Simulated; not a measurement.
All-electron atom: Lu XIII in [Kr] 4d10 4f11 5s2. Method: Dirac Kohn-Sham, PBE, spin-unpolarised, spherical densities, finite nucleus; open shells are shared between the two j in proportion to 2j + 1; Fermi nuclear charge, rms radius 5.37 fm; computed with a radial shooting solver on a logarithmic mesh with Libxc functionals.

Spin-orbit splittings of the eigenvalues, e(l+1/2) - e(l-1/2), with zeta = 2 splitting/(2l+1) and mean radii in bohr:

shell,occ.,splitting (eV),zeta (eV),<r> j=l-1/2,<r> j=l+1/2
2p,6,1118,745.1,0.06740,0.07501
3p,6,238.5,159.0,0.2019,0.2161
3d,10,52.08,20.83,0.1898,0.1942
4p,6,55.15,36.77,0.4815,0.5127
4d,10,10.27,4.109,0.5305,0.5408
4f,11,1.904,0.5440,0.5967,0.6025

Run time: the run behind this took 0.17 s of wall time on one thread (processor not recorded).
